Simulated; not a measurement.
The francium ion Fr2+, configuration [Hg] 6p5. Method: non-relativistic Kohn-Sham, PBEsol, spin-polarised, spherical densities, point nucleus; open shells are filled with parallel spins first (spin-orbit coupling, left out, can overturn this in heavy ions); relativity is left out, which matters for an element this heavy; computed with a radial shooting solver on a logarithmic mesh with Libxc functionals.

Normalised radial functions P(r) = r R(r), r in bohr:

```
   r/bohr * 5p down, o 5d up, + 6p down (the largest magnitude, 1.24, reaches the edge; | marks zero, & curves that meet)
   0.0019                             &
 0.002575                             &
 0.003461                             &
 0.004654                             &*
 0.006307                             &*
  0.00848                             o+*
   0.0114                             o+ *
  0.01545                             o + *
  0.02077                             |o+   *
  0.02793                             | o+   *
  0.03785                             |  &    *
  0.05089                             | +  o*
  0.06842                             +*      o
  0.09273                      *   +  |        o
   0.1247                  *      +   |      o
   0.1676                       *   + |o
   0.2272                    o        |  +   *
   0.3054                o            |     +         *
   0.4106                      o      | +     *
   0.5565                *      +     |        o
   0.7482  *                 +        |                     o
    1.006     *                     + |                       o
    1.363                 *           |         +     o
    1.833                         *   |      o         +
    2.464                            *| o            +
     3.34                             &       +
     4.49                             &  +
    6.037                             &
```

5p down: eigenvalue -150.68 eV, 3 radial nodes at r = 0.0701, 0.196, 0.465 bohr, <r> = 0.885 bohr, 90 % of the charge inside 1.26 bohr. 5d up: eigenvalue -79.581 eV, 2 radial nodes at r = 0.171, 0.473 bohr, <r> = 1.02 bohr, 90 % of the charge inside 1.50 bohr. 6p down: eigenvalue -26.177 eV, 4 radial nodes at r = 0.0700, 0.195, 0.450, 1.05 bohr, <r> = 2.20 bohr, 90 % of the charge inside 3.17 bohr.

The run behind this took 0.32 s of wall time on one thread (processor not recorded).
